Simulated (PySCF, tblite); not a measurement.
Isomers of CH7NO2Si2. Computed values, GFN2-xTB/tblite, gas phase, harmonic and unscaled. The method is semi-empirical: single wavenumbers can be off by several per cent or more. Modes of hydrogen on silicon can be 10 to 20 % off. One conformer each.

Electronic energies: PBE0/pcSseg-1 single points on the GFN2-xTB geometries (PySCF, gas phase).

```
             SMILES  electronic energy, lowest = 0 (kcal/mol)
  O=CN[SiH2]O[SiH3]                                      19.4
  O=CN[SiH2][SiH2]O                                      39.1
N[Si@H](C=O)O[SiH3]                                      37.1
NC(=O)[SiH2]O[SiH3]                                      33.9
N[SiH2]OC(=O)[SiH3]                                      47.7
N[Si@@H]1OC[SiH2]O1                                       0.0
```

How do GFN2-xTB zero-point energies change the relative energies?

```json
{"SMILES": "N[Si@@H]1OC[SiH2]O1", "ZPE (kcal/mol)": "54.5", "of it from modes above 1550 cm⁻¹": "28.3", "electronic (kcal/mol)": "0.0", "with ZPE, lowest = 0 (kcal/mol)": "0.0", "lowest mode (cm⁻¹)": "86", "rings": "1"}
{"SMILES": "O=CN[SiH2]O[SiH3]", "ZPE (kcal/mol)": "50.0", "of it from modes above 1550 cm⁻¹": "27.8", "electronic (kcal/mol)": "19.4", "with ZPE, lowest = 0 (kcal/mol)": "15.0", "lowest mode (cm⁻¹)": "28", "rings": "0"}
{"SMILES": "NC(=O)[SiH2]O[SiH3]", "ZPE (kcal/mol)": "49.6", "of it from modes above 1550 cm⁻¹": "28.7", "electronic (kcal/mol)": "33.9", "with ZPE, lowest = 0 (kcal/mol)": "29.0", "lowest mode (cm⁻¹)": "2", "rings": "0"}
{"SMILES": "N[Si@H](C=O)O[SiH3]", "ZPE (kcal/mol)": "49.8", "of it from modes above 1550 cm⁻¹": "29.2", "electronic (kcal/mol)": "37.1", "with ZPE, lowest = 0 (kcal/mol)": "32.4", "lowest mode (cm⁻¹)": "10i", "rings": "0"}
{"SMILES": "O=CN[SiH2][SiH2]O", "ZPE (kcal/mol)": "51.3", "of it from modes above 1550 cm⁻¹": "29.0", "electronic (kcal/mol)": "39.1", "with ZPE, lowest = 0 (kcal/mol)": "35.9", "lowest mode (cm⁻¹)": "43", "rings": "0"}
{"SMILES": "N[SiH2]OC(=O)[SiH3]", "ZPE (kcal/mol)": "49.3", "of it from modes above 1550 cm⁻¹": "28.9", "electronic (kcal/mol)": "47.7", "with ZPE, lowest = 0 (kcal/mol)": "42.6", "lowest mode (cm⁻¹)": "19", "rings": "0"}
```

The zero-point energies span 5.2 kcal/mol, from `N[SiH2]OC(=O)[SiH3]` to `N[Si@@H]1OC[SiH2]O1`. Slightly imaginary modes are left out of the zero-point energy: `N[Si@H](C=O)O[SiH3]` 9.7i cm⁻¹. The order is unchanged.

And how do the electronic energies of GFN2-xTB itself compare?

`N[Si@@H]1OC[SiH2]O1` 0.0; `O=CN[SiH2]O[SiH3]` 8.5; `NC(=O)[SiH2]O[SiH3]` 34.6; `N[Si@H](C=O)O[SiH3]` 47.2; `O=CN[SiH2][SiH2]O` 52.2; `N[SiH2]OC(=O)[SiH3]` 55.3 kcal/mol, lowest = 0. Against the energies above, taken from the same isomer `N[Si@@H]1OC[SiH2]O1`, the largest difference is 13.1 kcal/mol.

What do entropy and thermal enthalpy add at 298.15 K and 1 bar (rigid rotor, harmonic oscillator, one conformer each)?

```json
{"SMILES": "N[Si@@H]1OC[SiH2]O1", "point group": "C1", "symmetry number": "1", "S (cal/(mol K))": "87.7", "H − H(0) (kcal/mol)": "5.74", "ZPE + H − H(0) − TS (kcal/mol)": "34.0"}
{"SMILES": "O=CN[SiH2]O[SiH3]", "point group": "Cs", "symmetry number": "1", "S (cal/(mol K))": "99.8", "H − H(0) (kcal/mol)": "6.67", "ZPE + H − H(0) − TS (kcal/mol)": "26.9"}
{"SMILES": "O=CN[SiH2][SiH2]O", "point group": "C1", "symmetry number": "1", "S (cal/(mol K))": "93.8", "H − H(0) (kcal/mol)": "6.33", "ZPE + H − H(0) − TS (kcal/mol)": "29.7"}
```

Not tabulated: `NC(=O)[SiH2]O[SiH3]` (lowest mode only 2 cm⁻¹); `N[Si@H](C=O)O[SiH3]` (lowest mode only 10i cm⁻¹); `N[SiH2]OC(=O)[SiH3]` (lowest mode only 19 cm⁻¹).

Wall times with 13 atoms in the input: PBE0/pcSseg-1 NMR shielding in PySCF (6 runs), 18 to 38 s each. They ran on one thread of Arm Neoverse N1 or Arm Neoverse V1. Each time covers all that its run computed. The hosts were shared with other jobs, which can slow a run.
